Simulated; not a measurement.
The numbers below are computed, except where a source is named.
No II, 101 electrons, occupied as [Xe] 4f14 5d10 5f14 6s1 6p6 7s1 7p1 (not the ground configuration).

Code: a radial shooting solver on a logarithmic mesh with Libxc functionals. Model: Dirac Kohn-Sham, PBE, spin-unpolarised, spherical densities, finite nucleus; open shells are shared between the two j in proportion to 2j + 1; Fermi nuclear charge, rms radius 5.9 fm (estimated from 0.836 A^(1/3) + 0.57 fm).

Energy parts (Ry):
part                        energy
total                  -73513.9477
kinetic                 96008.8918
electron-nucleus      -195283.4096
Hartree                 26926.0361
exchange-correlation    -1165.4659

Orbitals (lengths in bohr, moments of r in powers of bohr; <r^-3> diverges for s and p1/2):
orbital      occ.  eigenvalue (Ry)   <1/r>  <r^-3>
1s1/2           2        -10986.80   149.4       -
2s1/2           2        -2138.082   38.79       -
2p1/2           2        -2072.973   38.91       -
2p3/2           4        -1596.248   25.71   51770
3s1/2           2        -557.3160   13.91       -
3p1/2           2        -526.6340   13.85       -
3p3/2           4        -413.8679   10.34   13450
3d3/2           4        -365.6498   10.24    2419
3d5/2           6        -344.3311   9.622    1739
4s1/2           2        -150.6447   5.963       -
4p1/2           2        -136.1958   5.863       -
4p3/2           4        -105.3150   4.663    3757
4d3/2           4        -82.56196   4.491   648.3
4d5/2           6        -77.14527   4.271   451.6
4f5/2           6        -47.15996   4.038   118.3
4f7/2           8        -45.63764   3.956   109.0
5s1/2           2        -35.55549   2.716       -
5p1/2           2        -29.49472   2.606       -
5p3/2           4        -21.37200   2.142   980.3
5d3/2           4        -12.51451   1.923   146.0
5d5/2           6        -11.32295   1.833   99.44
5f5/2           6         -1.56751   1.324   14.51
5f7/2           8         -1.39050   1.281   12.89
6s1/2           1         -5.69381   1.128       -
6p1/2           2         -3.85637   1.006       -
6p3/2           4         -2.58246  0.8065   141.4
7s1/2           1         -0.90877  0.3962       -
7p1/2    0.333333         -0.58946  0.3196       -
7p3/2    0.666667         -0.47231  0.2699   13.85

The highest occupied level is 7p3/2 at -6.426 eV. The electron density at the nucleus is 1.449e+07 e/bohr^3. The density falls to 0.001 e/bohr^3 at r = 4.93 bohr.

The run behind this took 0.29 s on one thread (processor not recorded).
